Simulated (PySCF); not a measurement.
Zn(Me)(GeH3) (CH₆GeZn), SMILES [Zn]([GeH3])[CH3]. Atoms are numbered in the order given.

```xyz
9

Zn     0.0000     0.0000    -0.9126
C      0.0000     0.0000    -2.8770
H     -1.0090    -0.2026    -3.2728
H      0.6800    -0.7725    -3.2728
H      0.3290     0.9752    -3.2728
Ge     0.0000     0.0000     1.5041
H      1.4223    -0.1235     2.1091
H     -0.6042     1.2935     2.1091
H     -0.8182    -1.1700     2.1091
```

Coordinates come from a B3LYP-D3(BJ)/def2-SVP optimisation. The structure was generated by enumeration; whether it is a known compound was not checked.

Computed with PBE/def2-TZVPD run with PySCF.

Mulliken values depend strongly on the basis, most of all with diffuse functions as here. ESP charges are fitted to the potential on shells at 1.4 to 2.0 van der Waals radii. Atomic charges (e):

```tsv
atom	Mulliken	meta-Löwdin	ESP fit	IAO
Zn1	-0.05	0.94	0.59	1.05
C2	-0.47	-0.85	-0.83	-0.99
H3	0.12	0.12	0.18	0.15
H4	0.12	0.12	0.18	0.15
H5	0.12	0.12	0.18	0.15
Ge6	0.05	-0.36	-0.38	-0.34
H7	0.03	-0.03	0.03	-0.05
H8	0.03	-0.03	0.03	-0.05
H9	0.03	-0.03	0.03	-0.05
```
